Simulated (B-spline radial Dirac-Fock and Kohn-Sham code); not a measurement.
Model: relativistic Hartree-Fock (Dirac-Fock) wave functions, averaged over the configuration. Program: a radial B-spline solver.

Question: This computed X-ray form factor belongs to an atom or ion in its tabulated ground configuration. Which?

```tsv
sin θ/λ (Å⁻¹)	f₀
0.15	16.953
0.3	16.814
0.45	16.586
0.7	16.026
0.8	15.746
1.4	13.613
1.6	12.812
4	6.292
5	5.256
```

Answer: Pt⁶¹⁺, with 17 electrons in [Ne] 3s2 3p5. f₀ tends to the number of electrons as s goes to zero, which the first rows give only roughly, and the rate of fall reflects the nuclear charge, 78.

Question: This computed X-ray form factor belongs to an atom or ion in its tabulated ground configuration. Which?

```tsv
sin θ/λ (Å⁻¹)	f₀
0.05	67.883
0.2	66.166
0.5	57.925
0.8	47.132
1	40.438
1.1	37.451
2	20.457
2.5	16.117
5	7.688
```

Answer: Md³³⁺, with 68 electrons in [Xe] 4f14. f₀ tends to the number of electrons as s goes to zero, which the first rows give only roughly, and the rate of fall reflects the nuclear charge, 101.
